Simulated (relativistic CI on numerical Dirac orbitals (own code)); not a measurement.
**Electric-dipole transitions in Rf⁶⁸⁺**

Computed by Dirac-Coulomb-Breit CI, separate exchange-only KLI orbitals for each configuration, model QED (radiative potential, 1s self-energy scaled to tabulated hydrogen-like ionisation energies), unscaled Slater integrals (own radial code, finite nucleus).

CI space (outside the closed core [Ar] 3d10): 4s2 4p6, 4s2 4p5 4d, 4s2 4p5 4f, 4s 4p6 4d, 4s 4p6 4f, 4s2 4p5 5s, 4p6 4d 4f, 4s2 4p5 5p, 4s2 4p5 5d, 4s 4p6 5s, 4s2 4p5 5f, 4s2 4p5 5g, 4s 4p6 5p, 4p6 4f 5s, 4s 4p6 5d, 4s2 4p5 6s, 4s 4p6 5f, 4s2 4p5 6p, 4s 4p6 5g, 4s2 4p5 6d, 4s2 4p5 6f, 4p6 4d2, 4p5 4d3, 4p5 4d2 4f, 4p5 4d2 5s, 4p5 4d2 5p, 4p6 4f2, 4p5 4d 4f2, 4p5 4f3, 4p5 4f2 5s, 4p5 4f2 5p, 4p6 4d 5s, 4p5 4d 4f 5s, 4p5 4d 5s2, 4p5 4d 5s 5p. Double excitations out of closed p, d and f shells are left out; levels of such configurations are missing from the list, as are those of other unlisted configurations, and high levels can miss mixing partners. These lack a partner that the ground configuration has and come out too high: 4s2 4p5 5d, 4s2 4p5 5f, 4s2 4p5 5g, 4s2 4p5 6s, 4s2 4p5 6p.

| λ vac (Å) | Lower | Upper | A (s⁻¹) | gf | Branching (%) |
| --- | --- | --- | --- | --- | --- |
| 5.5923 | 4s2 4p6 1S_0 [1] | 4s2 4p5 5d 1P°_1 [49] | 7.39e+13 | 1.04e+00 | 94.5 |
| 5.9269 | 4s2 4p5 4d 3F°_2 [18] | 4s2 4p5 5f 3G_3 [237] | 6.40e+13 | 2.36e+00 | 92.1 |
| 5.9390 | 4s2 4p5 4d 3P°_1 [3] | 4s2 4p5 5f 3D_2 [60] | 3.90e+13 | 1.03e+00 | 55.9 |
| 5.9448 | 4s2 4p5 4d 3D°_2 [5] | 4s2 4p5 5f 3F_3 [62] | 5.06e+13 | 1.88e+00 | 73.2 |
| 5.9491 | 4s2 4p5 4d 3F°_3 [4] | 4s2 4p5 5f 3G_4 [59] | 6.32e+13 | 3.02e+00 | 91.8 |
| 6.2229 | 4s2 4p5 4d 3P°_2 [20] | 4s2 4p5 5f 3D_3 [253] | 6.52e+13 | 2.65e+00 | 93.6 |
| 6.2230 | 4s2 4p5 4d 3F°_4 [6] | 4s2 4p5 5f 3G_5 [64] | 6.99e+13 | 4.47e+00 | 99.5 |
| 6.2266 | 4s2 4p5 4d 1D°_2 [7] | 4s2 4p5 5f 1F_3 [66] | 5.79e+13 | 2.36e+00 | 81.8 |
| 6.2297 | 4s2 4p5 4d 3F°_3 [21] | 4s2 4p5 5f 3G_4 [257] | 6.99e+13 | 3.66e+00 | 99.5 |
| 6.2458 | 4s2 4p5 4d 3D°_3 [8] | 4s2 4p5 5f 3F_4 [67] | 6.17e+13 | 3.25e+00 | 88.3 |
| 6.3509 | 4s2 4p5 4d 1P°_1 [9] | 4s2 4p5 5f 1D_2 [65] | 5.51e+13 | 1.67e+00 | 80.6 |
| 6.9767 | 4s2 4p5 4f 3D_1 [10] | 4s2 4p5 5g 3F°_2 [75] | 1.01e+14 | 3.68e+00 | 76.2 |
| 6.9928 | 4s2 4p5 4f 3D_2 [12] | 4s2 4p5 5g 3F°_3 [78] | 9.23e+13 | 4.74e+00 | 71.1 |
| 6.9950 | 4s2 4p5 4f 3G_4 [11] | 4s2 4p5 5g 3H°_5 [77] | 1.20e+14 | 9.68e+00 | 96.0 |
| 6.9977 | 4s2 4p5 4f 3F_3 [13] | 4s2 4p5 5g 3G°_4 [79] | 1.07e+14 | 7.07e+00 | 84.6 |
| 7.1031 | 4s2 4p5 4f 3G_5 [14] | 4s2 4p5 5g 3H°_6 [80] | 1.22e+14 | 1.20e+01 | 99.7 |
| 7.1039 | 4s2 4p5 4f 1F_3 [15] | 4s2 4p5 5g 1G°_4 [82] | 1.13e+14 | 7.66e+00 | 89.1 |
| 7.1155 | 4s2 4p5 4f 3F_4 [16] | 4s2 4p5 5g 3G°_5 [84] | 1.15e+14 | 9.59e+00 | 92.8 |
| 7.1214 | 4s2 4p5 4f 1D_2 [17] | 4s2 4p5 5g 1F°_3 [83] | 1.08e+14 | 5.73e+00 | 86.1 |
| 7.4744 | 4s2 4p6 1S_0 [1] | 4s2 4p5 5s 1P°_1 [35] | 3.45e+13 | 8.68e-01 | 99.9 |
| 8.3773 | 4s2 4p5 4d 3F°_3 [4] | 4s2 4p5 5p 3D_2 [37] | 1.92e+13 | 1.01e+00 | 69.9 |
| 13.777 | 4s2 4p6 1S_0 [1] | 4s2 4p5 4d 3D°_1 [19] | 2.38e+13 | 2.03e+00 | 100.0 |
| 15.015 | 4s2 4p5 4d 1D°_2 [7] | 4s 4p6 4d 1D_2 [25] | 9.31e+12 | 1.57e+00 | 40.2 |
| 15.137 | 4s2 4p5 5d 3F°_4 [48] | 4s 4p6 5d 3D_3 [368] | 1.96e+13 | 4.71e+00 | 60.7 |
| 15.146 | 4s2 4p5 4d 3F°_3 [4] | 4s 4p6 4d 3D_2 [23] | 1.60e+13 | 2.75e+00 | 67.5 |
| 15.152 | 4s2 4p5 4f 1F_3 [15] | 4s 4p6 4f 1F°_3 [33] | 8.26e+12 | 1.99e+00 | 35.4 |
| 15.172 | 4s2 4p5 4d 3D°_3 [8] | 4s 4p6 4d 1D_2 [25] | 7.15e+12 | 1.23e+00 | 30.9 |
| 15.174 | 4s2 4p5 4f 3G_5 [14] | 4s 4p6 4f 3F°_4 [32] | 1.45e+13 | 4.49e+00 | 61.1 |
| 15.177 | 4s2 4p5 4f 3G_4 [11] | 4s 4p6 4f 3F°_3 [31] | 1.49e+13 | 3.60e+00 | 61.2 |
| 15.188 | 4s2 4p5 4d 3F°_4 [6] | 4s 4p6 4d 3D_3 [24] | 1.43e+13 | 3.46e+00 | 62.6 |
| 15.194 | 4s2 4p5 4d 3D°_2 [5] | 4s 4p6 4d 3D_2 [23] | 6.00e+12 | 1.04e+00 | 25.4 |
| 15.211 | 4s2 4p5 4d 3P°_1 [3] | 4s 4p6 4d 3D_1 [22] | 1.02e+13 | 1.06e+00 | 41.5 |
| 15.276 | 4s2 4p5 4f 1D_2 [17] | 4s 4p6 4f 1F°_3 [33] | 7.31e+12 | 1.79e+00 | 31.3 |
| 15.283 | 4s2 4p5 4f 3F_3 [13] | 4s 4p6 4f 3F°_3 [31] | 5.98e+12 | 1.47e+00 | 24.6 |
| 15.300 | 4s2 4p5 4d 3D°_2 [5] | 4s 4p6 4d 3D_1 [22] | 9.59e+12 | 1.01e+00 | 39.0 |
| 15.385 | 4s2 4p5 4f 3F_4 [16] | 4s 4p6 4f 3F°_4 [32] | 6.27e+12 | 2.00e+00 | 26.5 |
| 15.430 | 4s2 4p5 4d 3D°_3 [8] | 4s 4p6 4d 3D_3 [24] | 6.28e+12 | 1.57e+00 | 27.5 |
| 27.992 | 4p6 4d2 1G_4 [56] | 4p6 4d 4f 1H°_5 [153] | 3.98e+12 | 5.15e+00 | n/a |
| 28.547 | 4s2 4p5 4d 3D°_2 [5] | 4s2 4p5 4f 3F_3 [13] | 1.27e+12 | 1.08e+00 | 76.6 |
| 28.752 | 4s2 4p5 4d 3F°_3 [4] | 4s2 4p5 4f 3G_4 [11] | 1.53e+12 | 1.71e+00 | 97.0 |
| 29.372 | 4s2 4p6 1S_0 [1] | 4s2 4p5 4d 1P°_1 [9] | 4.07e+12 | 1.58e+00 | 100.0 |
| 30.172 | 4s2 4p5 5p 3D_2 [37] | 4s2 4p5 5d 3F°_3 [44] | 4.10e+12 | 3.92e+00 | 46.8 |
| 33.733 | 4s2 4p5 5s 3P°_2 [34] | 4s2 4p5 5p 3D_3 [39] | 2.93e+12 | 3.50e+00 | 15.7 |
| 34.924 | 4s2 4p5 4d 3F°_4 [6] | 4s2 4p5 4f 3G_5 [14] | 9.24e+11 | 1.86e+00 | 100.0 |
| 35.079 | 4s2 4p5 4d 3D°_3 [8] | 4s2 4p5 4f 3F_4 [16] | 8.37e+11 | 1.39e+00 | 87.6 |

Terms are leading LS components. Brackets give the number of a level in order of energy, since labels repeat. The list gives strong lines, with weight on those to low levels, without lines whose two gauges differ by over a factor of 2.5, among the lowest 400 of 2891 levels, so that lines to higher ones, which can be the strongest, are missing. Levels whose partners in the same complex of configurations lie outside the list can be far off, and so can their lines. Rates are taken at the computed energies, electric ones in the length gauge.

At this charge energies of transitions that change n are usually good to better than 1 %, and those within a shell (Δn = 0) to a few per cent.

LS names give the leading component of a level, which can be under half, so a name can repeat, a term be missing and a line seem to break the LS rules.

The calculation behind this needed 3.2 s (wall time) on one thread of AMD EPYC 9R14 (Zen 4). The host was shared, so the time is rough.
